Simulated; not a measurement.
CH$_{3}$BFI (`CB(F)I`), relaxed with RKS PBE0-D4/def2-TZVP from a PBE-D4/def2-SVP geometry. The force threshold is 0.005 eV/Å; the program also tests the step.

Total charge 0; spin multiplicity 1. I: def2 effective core potential.

Start:

```xyz
7

C     0.585   -0.493   -0.084
B    -0.691    0.381    0.133
F    -1.823   -0.157    0.578
I    -0.738    2.508   -0.257
H     1.453    0.058   -0.486
H     0.872   -0.960    0.884
H     0.341   -1.336   -0.767
```

Q: By how much does the energy fall, and how many steps does the optimiser take? (Best estimate.)

A: the program gave: 2.46 kJ/mol, in 44 steps, 10 of them rejected.

Q: Which bonds change most? (Best estimate.)

A: the program gave: C1–H7 from 1.112 to 1.092 Å; C1–H6 from 1.112 to 1.095 Å; B2–F3 from 1.330 to 1.315 Å; B2–I4 from 2.163 to 2.149 Å.

Q: Give the relaxed structure. (Best estimate.)

A: The calculation gave: 
```xyz
7

C     0.562   -0.518   -0.073
B    -0.716    0.353    0.046
F    -1.926   -0.162    0.010
I    -0.606    2.484    0.296
H     1.212   -0.145   -0.869
H     1.146   -0.444    0.850
H     0.328   -1.568   -0.260
```

Wall-clock times of runs on this molecule (7 atoms): PBE0-D4/def2-SVP single point, 1.9 s; PBE0-D4/def2-TZVP relaxation, 2.2 min; PBE0-D4/def2-TZVP vibrational analysis, 2.4 min. They ran on 2 threads (processor not recorded). The program was a development build.
